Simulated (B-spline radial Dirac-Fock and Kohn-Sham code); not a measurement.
## The Lβ2 (L3-N5) line from Th to Db

Method: multi-electron Dirac-Fock with separately optimised hole states, Breit and Lamb-shift corrections added in first order. Computed with a radial finite-basis atomic code. Free neutral atoms. Electron correlation is not included.

| Z | element | energy (eV) | wavelength (Å) |
| --- | --- | --- | --- |
| 90 | Th | 15618.8 | 0.79381 |
| 91 | Pa | 16018.8 | 0.77399 |
| 92 | U | 16424.0 | 0.75490 |
| 93 | Np | 16834.5 | 0.73649 |
| 94 | Pu | 17250.9 | 0.71871 |
| 95 | Am | 17672.4 | 0.70157 |
| 96 | Cm | 18098.9 | 0.68504 |
| 97 | Bk | 18531.6 | 0.66904 |
| 98 | Cf | 18969.4 | 0.65360 |
| 99 | Es | 19412.8 | 0.63867 |
| 100 | Fm | 19861.6 | 0.62424 |
| 101 | Md | 20315.9 | 0.61028 |
| 102 | No | 20775.7 | 0.59678 |
| 103 | Lr | 21240.7 | 0.58371 |
| 104 | Rf | 21711.1 | 0.57106 |
| 105 | Db | 22187.0 | 0.55881 |

Question: How well does Moseley's law, √E linear in Z, describe these energies?

Answer: A straight-line fit gives √(E/eV) = 1.5986·(Z − 11.84). The slope squared is 0.1878 Ry, against 0.1875 Ry for a hydrogen-like ion. The residuals, fit less computed, are Th -5.4, Pa -3.4, U -1.4, Np +0.4, Pu +1.4, Am +2.5, Cm +3.5, Bk +3.6, Cf +3.6, Es +3.2, Fm +2.4, Md +1.3, No -0.2, Lr -1.8, Rf -3.7, Db -6.0 eV.
